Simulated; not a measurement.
Cartesian coordinates (Å):
```xyz
7

Si     1.6677    -0.1481     0.0308
C      0.0000     0.0001    -0.0010
Si    -1.6677     0.1483    -0.0322
H      2.3830    -1.1764     0.8121
H      2.5823     0.7336    -0.7212
H     -2.5327    -0.5436    -1.0081
H     -2.4323     0.9869     0.9119
```
Charge +1, spin multiplicity 2.

Method: frozen-core CCSD(T)/cc-pVTZ // B3LYP-D3(BJ)/def2-TZVP. The geometry is that of the parent before the electron was removed.

```yaml
HF energy: -617.71894 Ha
MP2 correlation energy: -0.33141 Ha
```

### Question
Estimate the CCSD correlation energy, the (T) correction, the total energy and the T1 diagnostic.

### Answer

The CCSD correlation energy is -0.37701 Ha and the (T) correction is -0.01563 Ha. The CCSD(T) total energy is -618.11158 Ha. The T1 diagnostic is 0.021.
